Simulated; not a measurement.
Calculated with an electronic-structure code (gas phase, PBE0-D4/def2-TZVP geometries, no zero-point term in ΔE). CCSD(T)/CBS is the MP2 limit (def2-TZVPP, def2-QZVPP) plus CCSD(T) − MP2 in def2-TZVPP, frozen cores. This one scheme is used for every species. DFT in def2-TZVPP. B3LYP here is the variant with VWN-RPA as its local correlation; programs differ in this. HSE06 is defined as in plane-wave codes. Elements past krypton have def2 core potentials. For I outer-core shells are correlated without core-valence functions, which leaves a few kJ/mol of doubt a bond. One conformer a species, not always the lowest.

Reaction (ligand exchange at the Si–I bond): `C=C[SiH](O)I` + HCl → `C=C[SiH](O)Cl` + HI

`C=C[SiH](O)I`:

Z-matrix (Å, degrees):
```
Si
C 1 1.847
I 1 2.457 2 107.2
O 1 1.637 2 112.2 3 121.2
H 1 1.477 2 113.1 3 -118.0
C 2 1.330 1 122.0 3 -127.1
H 2 1.088 1 118.9 3 52.8
H 4 0.959 1 117.8 2 -77.6
H 6 1.086 2 122.1 1 -180.0
H 6 1.086 2 121.6 1 -0.3
```

HCl:

```xyz
2

Cl    0.382   -0.489   -0.154
H    -0.382    0.489    0.154
```

`C=C[SiH](O)Cl`:

Z-matrix (Å, degrees):
```
Si
C 1 1.848
Cl 1 2.063 2 107.2
O 1 1.635 2 112.0 3 -121.5
H 1 1.476 2 113.6 3 118.4
C 2 1.331 1 122.2 3 132.8
H 2 1.088 1 119.0 3 -47.4
H 4 0.959 1 117.9 2 67.5
H 6 1.086 2 122.2 1 179.9
H 6 1.086 2 121.6 1 0.1
```

HI:

```xyz
2

I     0.363   -0.044   -0.717
H    -0.363    0.044    0.717
```

```
             level  ΔE (kJ/mol)  difference from CCSD(T)/CBS
       LDA (SPW92)        -14.7                         -2.2
            PBE-D4        -11.8                          0.7
         revPBE-D4        -12.7                         -0.2
         r2SCAN-D4        -16.4                         -3.9
            B97M-V        -24.3                        -11.8
           PBE0-D4        -12.4                          0.1
          B3LYP-D4        -17.0                         -4.5
        r2SCANh-D4        -16.0                         -3.5
        r2SCAN0-D4        -15.6                         -3.1
          HSE06-D4        -12.1                          0.4
          BHLYP-D4        -16.9                         -4.4
           ωB97X-V        -18.6                         -6.1
           ωB97M-V        -18.7                         -6.2
          PBE-QIDH        -13.8                         -1.3
               PBE        -14.1                         -1.6
            revPBE        -14.2                         -1.7
            r2SCAN        -16.9                         -4.4
              PBE0        -14.7                         -2.2
             B3LYP        -21.0                         -8.5
           r2SCANh        -16.7                         -4.2
           r2SCAN0        -16.3                         -3.8
             HSE06        -14.4                         -1.9
             BHLYP        -22.4                         -9.9
         CAM-B3LYP        -23.7                        -11.2
           LC-ωPBE        -18.5                         -6.0
RPA@PBE/def2-TZVPP        -19.7                         -7.2
       HF/def2-SVP        -25.8                        -13.3
      MP2/def2-SVP        -17.1                         -4.6
     CCSD/def2-SVP        -21.8                         -9.3
  CCSD(T)/def2-SVP        -20.8                         -8.3
     HF/def2-TZVPP        -23.8                        -11.3
    MP2/def2-TZVPP        -12.0                          0.5
   CCSD/def2-TZVPP        -19.2                         -6.7
CCSD(T)/def2-TZVPP        -17.7                         -5.2
     HF/def2-QZVPP        -23.8                        -11.3
    MP2/def2-QZVPP         -9.0                          3.5
SCS-MP2/def2-QZVPP        -13.4                         -0.9
      HF/CBS(def2)        -23.9                        -11.4
     MP2/CBS(def2)         -6.8                          5.7
    CCSD/CBS(def2)        -14.0                         -1.5
       CCSD(T)/CBS        -12.5                            0
```

Largest T1 diagnostic among the species: 0.011.

Leaving LDA and LC-ωPBE aside and taking each functional with its dispersion term where it has one, the values spread over 12.5 kJ/mol, from B97M-V to PBE-D4. The D4 term adds +4.0 kJ/mol with B3LYP and +2.2 kJ/mol with PBE0; it sums over pairs of atoms, weighted by their polarisabilities, and B3LYP, whose exchange is more repulsive, gets the larger term.

CCSD(T)/CBS has its own doubt, a few kJ/mol and more with outer-core shells, so smaller differences from it don't rank the levels.

Wall times of runs on species here (2 to 10 atoms): revPBE-D4/def2-TZVPP single point (4 runs), 0.2 to 1.9 s each on 2 to 4 threads; CCSD(T)/def2-SVP single point (4 runs), 0.1 to 7 s each on 2 to 4 threads; r2SCAN-D4/def2-TZVPP single point (4 runs), 0.6 to 4.2 s each on 2 to 4 threads; HSE06-D4/def2-TZVPP single point, 2.8 s on 4 threads; wB97M-V/def2-TZVPP single point (4 runs), 0.8 to 11 s each on 2 to 4 threads; PBE0-D4/def2-TZVP vibrational analysis (4 runs), 1.5 s to 2.5 min each on 2 to 4 threads. The processor was Arm Neoverse V2 (where recorded). Some hosts were shared, and the program was a development build.
